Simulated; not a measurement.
Reaction (redistribution): `CC(C)(C)[O][Ga]([Cl])[Cl]` + `[F][Al]1[CH2][SiH2]1` → `CC(C)(C)[O][Ga]([F])[Cl]` + `[Cl][Al]1[CH2][SiH2]1`

Calculated with an electronic-structure code (gas phase, PBE0-D4/def2-TZVP geometries, no zero-point term in ΔE). CBS: MP2 limit from def2 TZ/QZ plus the TZ coupled-cluster correction, frozen cores. DFT in def2-TZVPP. B3LYP here is the variant with VWN-RPA as its local correlation; programs differ in this. For Ga outer-core shells are correlated without core-valence functions, which leaves a few kJ/mol of doubt a bond. Scalar relativity is left out up to krypton. One conformer a species, not always the lowest.

| level | ΔE (eV) |
| --- | --- |
| PBE-D4 | 0.47 |
| CAM-B3LYP-D4 | 0.51 |
| r2SCAN | 0.46 |
| B3LYP | 0.48 |
| BHLYP | 0.50 |
| CAM-B3LYP | 0.49 |
| MP2/def2-QZVPP | 0.53 |
| SCS-MP2/def2-QZVPP | 0.51 |

**Question.** What does CCSD(T)/CBS give? (An estimate is asked.)

**Answer.** Computed: +0.53 eV. The listed levels differ from it by -0.06, -0.02, -0.07, -0.05, -0.03, -0.04, 0.00, -0.02 eV.

Largest T1 diagnostic among the species: 0.014.

The D4 term adds +0.04 eV with B3LYP and +0.02 eV with PBE0; it sums over pairs of atoms, weighted by their polarisabilities, and B3LYP, whose exchange is more repulsive, gets the larger term. At CCSD(T), def2-SVP lies −0.10 eV from the extrapolated value and def2-TZVPP −0.04 eV. Leaving LDA and LC-ωPBE aside and taking each functional with its dispersion term where it has one, the values, not all of them listed here, spread over 0.07 eV, from r2SCAN-D4 to BHLYP-D4. LDA lies +0.04 eV from PBE without D4.

CCSD(T)/CBS has its own doubt, a few kJ/mol and more with outer-core shells, so smaller differences from it don't rank the levels.

Wall-clock times of runs on species here (8 to 17 atoms): CCSD(T)/def2-SVP single point (4 runs), 1.2 to 13 s each on 2 to 4 threads, plus one NVIDIA H100 GPU for 2 of the runs; PBE0-D4/def2-TZVP vibrational analysis (2 runs), 54 s to 2.4 min each on 2 threads. They ran on Arm Neoverse V1 or Intel Xeon 6975P-C (where recorded). Some hosts and some GPUs were shared with other jobs. The program was a development build.
